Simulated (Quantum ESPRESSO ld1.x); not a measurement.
The mendelevium ion Md91+, 10 electrons, occupied as [Ne].

Calculated with ld1.x of Quantum ESPRESSO 7.5: Dirac Kohn-Sham, relativistic LDA (MacDonald-Vosko exchange, VWN5 correlation), spin-unpolarised, spherical densities, point nucleus.

Energy parts (eV):
| part | energy |
|---|---|
| total | -616798 |
| kinetic | 867819 |
| electron-nucleus | -1515107 |
| Hartree | 33871 |
| exchange-correlation | -3381 |

Orbitals (lengths in bohr, moments of r in powers of bohr):
orbital  occ.  eigenvalue (eV)      <r>
1s1/2       2      -155344.324  0.01182
2s1/2       2       -37791.664  0.04814
2p1/2       2       -37018.331  0.03840
2p3/2       4       -30754.811  0.04947
3s1/2       0       -15535.199   0.1182
3p1/2       0       -15282.037   0.1093
3p3/2       0       -13502.742   0.1256

The highest occupied level is 2p3/2 at -30755 eV. For comparison, the ionisation energy in NIST's Atomic Spectra Database is 31000 eV (theoretical). In exact Kohn-Sham theory the highest level is minus the ionisation energy, but local and semilocal functionals leave it too shallow, through self-interaction and a potential that decays too fast; potentials with the right tail come closer. The density falls to 0.001 e/bohr^3 at r = 0.23 bohr.

Cost: the calculation behind this took 0.62 s of wall time on one thread of Intel Xeon at 2.6 GHz. The host was shared with other jobs.
